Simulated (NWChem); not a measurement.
```csv
,SMILES,formula,geometry optimised at
A,C[Si]C,"C2H6Si, singlet",PBE0/def2-SVP
B,[F][AlH][F],AlHF2,PBE0/def2-SVP
C,N[SiH2]C#C,C2H5NSi,PBE0/def2-SVP
D,O=C[SiH2]F,CH3FOSi,PBE0/def2-SVP
```

Problem. Rank by static isotropic polarisability, lowest first, as NWChem gives it at BHandHLYP/6-31+G*. Flexible species stand in one conformer each, which need not be the lowest.

Solution. B (19.6 bohr³), D (36.0 bohr³), C (50.2 bohr³), A (56.3 bohr³)
